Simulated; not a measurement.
Reactions of CH5BBrN (`NBCBr`).

Isolated molecules relaxed with PBE0-D4/def2-TZVP; ΔE leaves out vibrations. CBS: MP2 limit from def2 TZ/QZ plus the TZ coupled-cluster correction, frozen cores. This one scheme is used for every species. def2 core potentials past Kr. For Br, I outer-core shells are correlated without core-valence functions, which leaves a few kJ/mol of doubt a bond. Scalar relativity is left out up to krypton. One conformer a species, not always the lowest.

(1) Order these by ΔE at CCSD(T)/CBS, lowest first. (An estimate is asked.)
A. `NBCBr` + `N=CO` → `N=COBN` + `CBr`
B. `NBCBr` + `N=CO` → `NB/N=C/O` + `CBr`
C. `NBCBr` + HI → `BrCI` + `BN`
D. `NBCBr` + `NCS` → `NBC(N)S` + `CBr`
E. `NBCBr` + `N=CO` → `N=C(O)BN` + `CBr`
F. `NBCBr` + H–F → `NBF` + `CBr`

Largest T1 diagnostic: 0.015, for `NB/N=C/O`.

Results:

(1) F (-1.19 eV), A (-0.90 eV), B (-0.52 eV), E (-0.03 eV), D (+0.17 eV), C (+0.74 eV).

Wall-clock times of runs on species here: PBE0-D4/def2-TZVP vibrational analysis (13 runs), 1.2 s to 3 min each. They ran on 2 to 4 threads of Arm Neoverse V1 or Arm Neoverse V2 (where recorded). Some shared hosts; development build.
